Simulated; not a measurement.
Reactions of C$_{3}$H$_{9}$InO (`CC[O][InH][CH3]`).

Computed with an electronic-structure code on PBE0-D4/def2-TZVP structures; ΔE is electronic, products minus reactants. CBS: MP2 limit from def2 TZ/QZ plus the TZ coupled-cluster correction, frozen cores. This one scheme is used for every species, atoms too. DFT in def2-TZVPP. No spin–orbit coupling; open shells (•) take unrestricted orbitals. Spin–orbit coupling would lower the free atoms: a little for C, O; strongly for In. Elements past krypton have def2 core potentials. Bonds to In, Zn are less sure, by a few kJ/mol each and by 10 to 20 or more in all where they break to atoms, as the def2 sets lack core-valence functions. Scalar relativity is left out up to krypton. One conformer a species, not always the lowest.

```
                                                                   reaction  CCSD/CBS(def2) (kJ/mol)  r2SCAN-D4 (kJ/mol)  B2PLYP (kJ/mol)
                   `CC[O][InH][CH3]` + CH₃NH₂ → `C[NH][InH][CH3]` + ethanol                       22                  25               22
             `CC[O][InH][CH3]` + `BCN[SiH3]` → `CC[O][InH2]` + `BCN[SiH2]C`                      -12                 -18              -11
                       `CC[O][InH][CH3]` + HCl → `[CH3][InH][Cl]` + ethanol                      -97                 -98              -98
                   `CC[O][InH][CH3]` → `[CH2]` (triplet) + `C[O][InH][CH3]`                      440                 428              439
    `CC[O][InH][CH3]` + `OB(O)O[SiH3]` → `[CH3][InH][O][SiH3]` + `CCOB(O)O`                      -26                 -23              -25
              `CC[O][InH][CH3]` + `C=C=CO` → `C=C=C[O][InH][CH3]` + ethanol                      -22                 -25              -18
                                 `CC[O][InH][CH3]` → 3 C• + 9 H• + In• + O•                     4894                4954             4886
                               `CC[O][InH][CH3]` + H₂ → `CC[O][InH2]` + CH₄                      -37                 -39              -40
`CC[O][InH][CH3]` + `[OH][AlH][OH]` → `[CH3][Al]([OH])[OH]` + `CC[O][InH2]`                      -12                 -20              -13
   `CC[O][InH][CH3]` + `[CH3][Zn][NH2]` → `C[CH2][Zn][NH2]` + `CC[O][InH2]`                       54                  50               53
```

(1) Give the CCSD(T)/CBS values in the same order. (Estimate.)

Largest T1 diagnostic: 0.016, for `CC[O][InH2]`.

## Answers

(1) The program gave: 22, -11, -92, 452, -24, -25, 4961, -32, -11, 55 kJ/mol.

Wall times of runs on species here (2 to 15 atoms): PBE0-D4/def2-TZVPP single point (22 runs), 0.05 to 8.1 s each on 2 to 4 threads, plus one NVIDIA H100 GPU for 3 of the runs; r2SCAN-D4/def2-TZVPP single point (22 runs), 0.2 to 8 s each on 2 to 4 threads, plus one NVIDIA H100 GPU for 3 of the runs; PBE0-D4/def2-TZVP relaxation (22 runs), 0.15 s to 4.2 min each on 2 to 4 threads, plus one NVIDIA H100 GPU for 4 of the runs; PBE0-D4/def2-TZVP vibrational analysis (20 runs), 0.15 s to 5.3 min each on 2 to 4 threads, plus one NVIDIA H100 GPU for 3 of the runs. They ran on various AMD EPYC, Arm Neoverse and Intel Xeon processors (where recorded). Some hosts and some GPUs were shared with other jobs. The program was a development build.
